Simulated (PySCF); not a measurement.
Several species in one continuum solvent.

Computed with PySCF at CAM-B3LYP/def2-SVPD, non-relativistic, each on one gas-phase PBE0-D3(BJ)/def2-SVP geometry that isn't relaxed in the solvent. The solvent is an IEF-PCM continuum (van der Waals radii × 1.2). The model holds no explicit solvent molecules, cavitation or dispersion. Spin–orbit coupling is left out although an atom past zinc is present.

Question: Order them by E(solvent) − E(gas) in chloroform (ε = 4.711), most negative first (kcal/mol).
A. `[H]/[N:1]=[CH:2]\[SiH2:3][Br:4]` with N1–C2–Si3–Br4 1°
B. `[H]/[N:9]=[CH:8]\[c:7]1[nH:6][n:5][c:4](/[CH:3]=[N:2]/[CH3:1])[n:10]1` with N2–C3–C4–N5 0°, N6–C7–C8–N9 180°
C. `[CH3:1][CH2:2][O:3][P:4]1(=[O:5])[O:6][CH2:7][CH2:8][O:9]1` with C1–C2–O3–P4 82°, C2–O3–P4–O5 17°, O3–P4–O6–C7 -112°, P4–O6–C7–C8 24°, O6–C7–C8–O9 -34°, C7–C8–O9–P4 30°
D. `FC(F)(F)[C@]12C[C@H]1C2`
E. `C[S+](C)[B-](Br)(Br)Br`

Answer: B (-10.3), C (-7.5), E (-6.2), A (-3.3), D (-2.1).

| SMILES | charge | ΔE (kcal/mol) | polarisation term (kcal/mol) | HOMO shift (eV) | dipole gas (D) | dipole solvent (D) | atoms | lowest singlet, gas (eV) | lowest singlet, solvent (eV) |
| --- | --- | --- | --- | --- | --- | --- | --- | --- | --- |
| [H]/N=C\c1nc(/C=N/C)n[nH]1 | 0 | -10.3 | -11.9 | +0.04 | 1.24 | 1.57 | 17 | 4.50 | 4.60 |
| CCOP1(=O)OCCO1 | 0 | -7.5 | -8.4 | -0.02 | 3.97 | 4.80 | 18 | 7.78 | 7.76 |
| C[S+](C)[B-](Br)(Br)Br | 0 | -6.2 | -7.4 | -0.18 | 6.29 | 7.98 | 13 | 6.65 | 6.77 |
| [H]/N=C\[SiH2]Br | 0 | -3.3 | -3.8 | +0.01 | 2.15 | 2.73 | 8 | 4.41 | 4.50 |
| FC(F)(F)[C@]12C[C@H]1C2 | 0 | -2.1 | -2.2 | +0.21 | 2.31 | 2.66 | 13 | 7.71 | 7.70 |

The polarisation term is half the interaction of the solute with the induced surface charges. Singlets are vertical TDDFT energies (frozen core, non-equilibrium response), the lowest in each medium.

Run times: 10 timed runs behind this (TDDFT CAM-B3LYP/def2-SVPD; inputs of 8 to 18 atoms) took 21 s to 1.9 min of wall time each (median 87 s), on one thread of Arm Neoverse N1 or Arm Neoverse V1 (where recorded). Some hosts were shared with other jobs, which can slow a run.
